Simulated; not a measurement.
Q: The mean radii <r> (bohr) of the occupied orbitals of an atom or ion are listed with their occupations. Method: Dirac Kohn-Sham, Wu-Cohen GGA, spin-unpolarised, spherical densities, finite nucleus; Fermi nuclear charge, rms radius of each element as measured or else 0.836 A^(1/3) + 0.57 fm; computed with a radial shooting solver on a logarithmic mesh with Libxc functionals.

| orbital | occ. | <r> |
|---|---|---|
| 1s1/2 | 2 | 0.009827 |
| 2s1/2 | 2 | 0.04028 |
| 2p1/2 | 2 | 0.03121 |
| 2p3/2 | 4 | 0.04461 |
| 3s1/2 | 2 | 0.1068 |
| 3p1/2 | 2 | 0.09862 |
| 3p3/2 | 4 | 0.1225 |
| 3d3/2 | 4 | 0.1044 |
| 3d5/2 | 6 | 0.1109 |
| 4s1/2 | 2 | 0.2293 |
| 4p1/2 | 2 | 0.2246 |
| 4p3/2 | 4 | 0.2681 |
| 4d3/2 | 4 | 0.2595 |
| 4d5/2 | 6 | 0.2711 |
| 4f5/2 | 6 | 0.2503 |
| 4f7/2 | 8 | 0.2557 |
| 5s1/2 | 2 | 0.4539 |
| 5p1/2 | 2 | 0.4609 |
| 5p3/2 | 4 | 0.5466 |
| 5d3/2 | 4 | 0.5783 |
| 5d5/2 | 6 | 0.6040 |
| 6s1/2 | 2 | 0.9307 |
| 6p1/2 | 2 | 0.9937 |
| 5f5/2 | 6 | 0.7031 |
| 5f7/2 | 8 | 0.7202 |
| 6p3/2 | 4 | 1.232 |
| 6d3/2 | 4 | 1.666 |
| 7s1/2 | 2 | 2.455 |
| 6d5/2 | 6 | 1.825 |

Name the element and its charge. Open shells, if any, are shared by 2j + 1.

A: Z = 112, copernicium, charge 0: Cn in [Rn] 5f14 6d10 7s2. The 1s radius gives Z: for a bare nucleus <r> = (2 gamma + 1)/(2Z) with gamma = sqrt(1 - (Z/c)^2), 0.009609 bohr for Z = 112, and screening makes it slightly larger (0.009827 here). The occupations add up to 112, and the charge is Z minus that.

Timing: the calculation behind this took 0.27 s of wall time on one thread (processor not recorded).
